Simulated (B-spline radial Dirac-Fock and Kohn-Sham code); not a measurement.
# Binding energies of Np⁴⁶⁺

System: the Np⁴⁶⁺ ion, configuration [Kr] 4d10 4f1; nuclear rms radius 5.7436 fm (A = 237).

Input of the calculation (task.json; shells as n, l, electrons):

```json
{"items": [{
  "Z": 93,
  "q": 46,
  "cfg": [[1, 0, 2], [2, 0, 2], [2, 1, 6], [3, 0, 2], [3, 1, 6], [3, 2, 10], [4, 0, 2], [4, 1, 6], [4, 2, 10], [4, 3, 1]],
  "A": 237,
  "rrms": 5.7436,
  "do": ["binding"]
}]}
```

Command: `python xray_run.py task.json out`

Model: multi-electron Dirac-Fock with separately optimised hole states, Breit and Lamb-shift corrections added in first order. Program: a radial B-spline solver. The model has no electron correlation. Energies are counted from the vacuum level.

All terms are in eV, carry their sign (relaxation lowers the binding energy) and add up to the binding energy; ⟨r⟩ is the mean radius of the orbital in the initial state.

```
  subshell  −ε (Koopmans)  relaxation    Gaunt  retardation      QED  binding energy  ⟨r⟩ (bohr)
    K (1s)       121637.6      -75.87  -553.05        53.65  -266.17        120796.2       0.013
   L1 (2s)        24706.1      -34.13   -69.06         5.52   -44.34         24564.1       0.056
L2 (2p1/2)        23879.4      -39.90  -115.50        11.13    -3.71         23731.4       0.045
L3 (2p3/2)        19836.7      -33.78   -73.52        17.51    -5.85         19741.0       0.055
   M1 (3s)         7878.4      -10.99   -14.69         1.21   -10.61          7843.4       0.144
M2 (3p1/2)         7507.0      -12.24   -23.95         1.92    -1.22          7471.5       0.135
M3 (3p3/2)         6548.6      -10.04   -15.10         3.70    -1.63          6525.5       0.153
M4 (3d3/2)         5971.3      -12.66   -10.83         1.01     0.70          5949.5       0.132
M5 (3d5/2)         5779.4      -11.86    -7.81         1.11     0.22          5761.1       0.137
   N1 (4s)         3397.2       -2.00    -4.51         0.45    -3.25          3387.9       0.298
N2 (4p1/2)         3227.3       -2.16    -7.12         0.63    -0.36          3218.3       0.294
N3 (4p3/2)         2932.4       -1.71    -4.43         1.18    -0.50          2926.9       0.322
N4 (4d3/2)         2663.7       -1.95    -3.03         0.36     0.20          2659.2       0.311
N5 (4d5/2)         2605.7       -1.77    -2.15         0.40     0.05          2602.2       0.319
 N6,7 (4f)         2298.2       -2.19    -0.53         0.12     0.16          2295.7       0.294
```

For the deepest level, K (1s), the Breit terms make up -0.413 % of the binding energy, QED -0.220 % and orbital relaxation -0.063 %.

Going to the tabulated ground configuration of the next ion removes an electron from N6,7 (4f), computed at 2295.7 eV. NIST lists 2310 ± 110 eV as the ionisation energy of this species (theoretical), +14.27 eV from the computed value, within the stated uncertainty.
